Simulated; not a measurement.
Basis-set extrapolation for `CO[CH]1[CH2][AlH]1` (PBE0-D4/def2-TZVP geometry, frozen core, the Gaussian-basis code of the program). Multiplicity 1, RHF reference.

```
                      def2-TZVPP   def2-QZVPP
                 HF  -434.435687  -434.451791
    MP2 correlation    -0.828535    -0.885602
CCSD(T) correlation    -0.904648      not run
```

Energies in hartree. Use E(X) = E(∞) + A·exp(−7.88·√X) for Hartree–Fock and E(X) = E(∞) + B·X^(−2.97) for correlation, with X = 3 and 4, and add CCSD(T) minus MP2 of the smaller set to the MP2 limit.

Task: What is the CCSD(T) energy at the basis-set limit?

Result: HF limit: -434.451791 + (-0.016104) × 0.13774 = -434.45401. MP2 limit: -0.885602 + (-0.057067) × 0.74074 = -0.92787. Higher-order term: -0.904648 − (-0.828535) = -0.07611. Total: -435.45799 hartree, 73.8 kcal/mol below CCSD(T)/def2-TZVPP.

Wall-clock times of runs on this molecule (12 atoms): PBE0-D4/def2-TZVPP single point, 1.4 s; CCSD(T)/def2-TZVPP single point, 49 s. They ran on 4 threads of AMD EPYC 9R45. The hosts were shared with other jobs. The program was a development build.
